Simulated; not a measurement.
The numbers below are computed, except where a source is named.
Kinetic energies: the exact non-interacting value of the Kohn-Sham orbitals and orbital-free approximations, in hartree. Species: Sr31+ [He] 2s2 2p3; Ru3+ [Kr] 4d5; Si2+ [Ne] 3s2. Level of theory: non-relativistic Kohn-Sham, exchange-only B88, spin-polarised, spherical densities, point nucleus (a radial shooting solver on a logarithmic mesh with Libxc functionals). Every spin shell is full or empty, so the densities are truly spherical. Functionals are evaluated on that one density, not self-consistently.

| functional | Sr31+ | Ru3+ | Si2+ |
|---|---|---|---|
| exact | 2185.92 | 4439.75 | 288.003 |
| Thomas-Fermi | 2011.5 | 4195.9 | 266.20 |
| von Weizsacker | 1487.0 | 1926.8 | 183.00 |
| TF + vW | 3498.4 | 6122.7 | 449.20 |
| TF + vW/9 | 2176.7 | 4410.0 | 286.53 |
| TF + vW/5 | 2308.9 | 4581.2 | 302.80 |
| LC94 | 2185.6 | 4443.3 | 288.45 |
| APBEK | 2186.7 | 4446.1 | 288.83 |
| revAPBEK | 2197.2 | 4454.6 | 289.96 |
| Perdew 92 | 2177.0 | 4410.4 | 286.57 |
| Thakkar | 2182.1 | 4417.0 | 287.99 |
| Pearson | 2130.6 | 4397.6 | 283.01 |
| LKT | 2983.4 | 5336.7 | 381.33 |
| PG1 | 2853.6 | 5146.2 | 363.93 |
| DePristo-Kress | 2176.0 | 4437.0 | 288.06 |
| Ernzerhof | 2203.9 | 4423.5 | 288.53 |

Time and hardware: 3 timed runs behind this took 0.07 to 0.17 s of wall time each, on one thread (processor not recorded).
